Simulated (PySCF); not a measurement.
Lowest empty level (eV) of eight silicon and germanium compounds: PBE beside B3LYP, computed with PySCF for isolated molecules in the bases named; differences from unrounded values. The eight are the first of their class met in an unordered collection, after screening for sound electronic states; none was chosen by its value. Each molecule has one DFT geometry for both levels.

| molecule | basis | B3LYP | PBE | difference |
|---|---|---|---|---|
| Se(Et)(GeH3) (C2H8GeSe), SMILES [GeH3][Se]CC | def2-TZVP | -0.43 | -1.02 | -0.60 |
| C₃H₇FOSi, SMILES C/C(=C\F)[SiH2]O | def2-TZVP | -0.27 | -0.99 | -0.72 |
| CH5NO2Si2, SMILES N#CO[Si@H](O)[SiH3] | def2-TZVP | -1.14 | [?] | [?] |
| C3H5Cl2FSi, SMILES C=CC[Si](F)(Cl)Cl | def2-TZVP | -0.60 | -1.37 | -0.77 |
| C2H6F2Si, SMILES C[Si@H](F)CF | def2-TZVP | 0.28 | [?] | [?] |
| C₄H₇ClSi, SMILES CC([SiH2]Cl)=C=C | def2-TZVP | -0.69 | [?] | [?] |
| [(E)-2-silylethenyl]silane (C2H8Si2), SMILES [SiH3]/C=C/[SiH3] | def2-TZVP | -1.21 | -2.00 | -0.79 |
| C2H5F2NSi, SMILES C/N=C/[SiH](F)F | def2-TZVP | -1.68 | -2.50 | -0.82 |

Fill in the missing entries. (The exact figures need the calculation; the answer reports its results.)


- C2H6F2Si, SMILES C[Si@H](F)CF, PBE: -0.37
- C2H6F2Si, SMILES C[Si@H](F)CF, difference: -0.65
- CH5NO2Si2, SMILES N#CO[Si@H](O)[SiH3], PBE: -1.79
- CH5NO2Si2, SMILES N#CO[Si@H](O)[SiH3], difference: -0.65
- C₄H₇ClSi, SMILES CC([SiH2]Cl)=C=C, PBE: -1.43
- C₄H₇ClSi, SMILES CC([SiH2]Cl)=C=C, difference: -0.74

PBE lies below B3LYP in 8 and above it in 0 of the eight; the mean signed difference is -0.72 and the largest -0.82 eV.
